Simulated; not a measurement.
The barium ion Ba38+, configuration [Ne] 3s2 3p5.5 4f0.5 (fractional occupations, a model configuration). All-electron calculation, Dirac Kohn-Sham, exchange-only LDA, spin-unpolarised, spherical densities, point nucleus; open shells fill j = l - 1/2 first. Program: a radial shooting solver on a logarithmic mesh with Libxc functionals.

Radial electron density D(r) = 4 pi r^2 rho(r):

| r (bohr) | D(r) (e/bohr) |
|---|---|
| 0.002562 | 11.39 |
| 0.002888 | 13.68 |
| 0.003256 | 16.34 |
| 0.003642 | 19.19 |
| 0.004107 | 22.68 |
| 0.004593 | 26.35 |
| 0.005179 | 30.73 |
| 0.005839 | 35.53 |
| 0.006531 | 40.36 |
| 0.007364 | 45.79 |
| 0.008237 | 51.00 |
| 0.009287 | 56.53 |
| 0.01047 | 61.78 |
| 0.01171 | 66.18 |
| 0.01321 | 70.10 |
| 0.01477 | 72.76 |
| 0.01665 | 74.36 |
| 0.01878 | 74.56 |
| 0.021 | 73.55 |
| 0.02368 | 71.46 |
| 0.02649 | 69.04 |
| 0.02986 | 66.62 |
| 0.03367 | 65.20 |
| 0.03766 | 65.45 |
| 0.04246 | 67.86 |
| 0.04788 | 72.46 |
| 0.05355 | 78.09 |
| 0.06038 | 84.21 |
| 0.06753 | 88.37 |
| 0.07614 | 89.34 |
| 0.08585 | 85.40 |
| 0.09603 | 77.18 |
| 0.1083 | 64.81 |
| 0.1211 | 52.30 |
| 0.1365 | 40.95 |
| 0.154 | 34.23 |
| 0.1722 | 32.78 |
| 0.1942 | 34.95 |
| 0.2172 | 37.72 |
| 0.2448 | 38.41 |
| 0.2761 | 35.00 |
| 0.3088 | 28.49 |
| 0.3482 | 19.94 |
| 0.3894 | 12.58 |
| 0.4391 | 6.746 |
| 0.495 | 3.251 |
| 0.5537 | 1.555 |
| 0.6243 | 0.6907 |
| 0.6983 | 0.3155 |
| 0.7873 | 0.1250 |
| 0.8877 | 0.04205 |
| 0.9929 | 0.01242 |
| 1.119 | 0.002586 |
| 1.252 | 0.0004511 |

D(r) has 3 maxima, at r = 0.0180, 0.0737, 0.237 bohr, and minima at 0.0350, 0.169 bohr, inside which lie 2.03, 10.45 electrons.

Timing: the run behind this needed 0.06 s of wall time on one thread of Arm Neoverse V2. The host was shared, so the time is rough.
